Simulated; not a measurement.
Program: an electronic-structure code.

input.yaml

```yaml
crystal:
  lattice:
    - [5.96, 0.0, 0.0]
    - [-4.47, 7.742267, 0.0]
    - [0.0, 0.0, 5.62028]
  atoms:
    - { symbol: Cd, position: [0.00735806, -0.0228915, 0.05998857] }
    - { symbol: Cd, position: [0.1196036, 0.23167896, 0.61798836] }
    - { symbol: Cd, position: [-0.11389507, 0.25489518, 0.14891023] }
    - { symbol: Cd, position: [0.05259722, 0.61616423, 0.14497949] }
    - { symbol: Cd, position: [0.16479427, 0.62450415, -0.32625444] }
    - { symbol: Cd, position: [0.32890548, 0.98976768, 0.51912936] }
    - { symbol: Cd, position: [0.44688629, -0.03585022, -0.03727923] }
    - { symbol: Cd, position: [0.70645672, 0.31225381, 0.65384806] }
    - { symbol: Cd, position: [0.46516751, 0.29611015, 0.1258005] }
    - { symbol: Cd, position: [0.52190696, 0.55438726, 0.48391031] }
    - { symbol: Cd, position: [0.54984214, 0.62884492, -0.02805884] }
    - { symbol: Cd, position: [0.73487188, 0.88480844, 0.61623202] }
    - { symbol: O, position: [0.94687177, 0.76987943, 0.39839444] }
basis:
  ecutwfc: 420.0
kpoints:
  mp_grid: { grid: [3, 2, 3] }
hamiltonian:
  xc: pbe
scf:
  occupations: { method: fermi_dirac, width: 0.1 }
  lower_state_search: "off"
  max_iter: 95
md:
  timestep: 1
  n_steps: 25
  ensemble: nvt_langevin
  temperature: 2100.0
  initial_velocities: maxwell_boltzmann
  seed: 546391
  friction: 0.005
  masses: [{ species: Cd, mass: 0.0 }]
```

Run as:

```bash
$ dft run input.yaml --threads 4 --pin off --max-ram 10240MiB --backend cpu --events-out ev --progress --plain --runs-dir out
```

Task: What does the program answer?

Result: The input was rejected before any iteration.

```
Error: invalid value for `md.masses[].mass`: must be finite and > 0; got 0 u
```

The PBE dynamics run behind this (13 atoms in its input) lasted 0.02 s of wall time on 4 threads of Intel Xeon 6975P-C (Granite Rapids), with a peak memory of 0.05 GiB. The host was shared, so the time is rough. The program was a development build.
